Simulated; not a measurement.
Reaction (redistribution): `N[Si@@H](F)O[Si@@H](N)F` + `C[SiH](N)[GeH2][NH2]` → `C[Si@H](N)[Si@@H](N)F` + `[NH2][GeH2][O][SiH](N)F`

Calculated with an electronic-structure code (gas phase, PBE0-D4/def2-TZVP geometries, no zero-point term in ΔE). CBS: MP2 limit from def2 TZ/QZ plus the TZ coupled-cluster correction, frozen cores. Functionals use def2-TZVPP. B3LYP here is the variant with VWN-RPA as its local correlation; programs differ in this. For Ge outer-core shells are correlated without core-valence functions, which leaves a few kJ/mol of doubt a bond. Scalar relativity is left out up to krypton. Each species was taken in one conformer, which may not be the lowest.

(1) Is it downhill or uphill in electronic energy at CCSD(T)/CBS, and by how much? (Estimate.)

(2) What do these levels give: B3LYP-D4, ωB97M-V, PBE0, HF/def2-QZVPP, MP2/def2-QZVPP, CCSD/CBS(def2)? (Best estimate.)

Largest T1 diagnostic among the species: 0.012.

Answers

(1) The calculation gave: Uphill: ΔE = +96.8 kJ/mol.

(2) Computed: B3LYP-D4 93.3, ωB97M-V 95.4, PBE0 92.4, HF/def2-QZVPP 104.0, MP2/def2-QZVPP 97.8, CCSD/CBS(def2) 100.1 kJ/mol.

In def2-TZVPP, CCSD(T) changes the Hartree–Fock value by −10.2 kJ/mol (the triples alone add −3.2 kJ/mol) and MP2 changes it by −7.8 kJ/mol. From PBE to PBE0 (25 % exact exchange), in def2-TZVPP and without D4, ΔE moves by +6.9 kJ/mol.

Wall-clock times of runs on species here (13 to 15 atoms): PBE0-D4/def2-TZVPP single point (4 runs), 2 to 19 s each on 2 threads, plus one NVIDIA H100 GPU for 3 of the runs; PBE0-D4/def2-TZVP relaxation (4 runs), 33 to 80 s each on one NVIDIA H100 GPU, with 2 threads. The processor was AMD EPYC 7R13 (where recorded). Some hosts and some GPUs were shared with other jobs. The program was a development build.
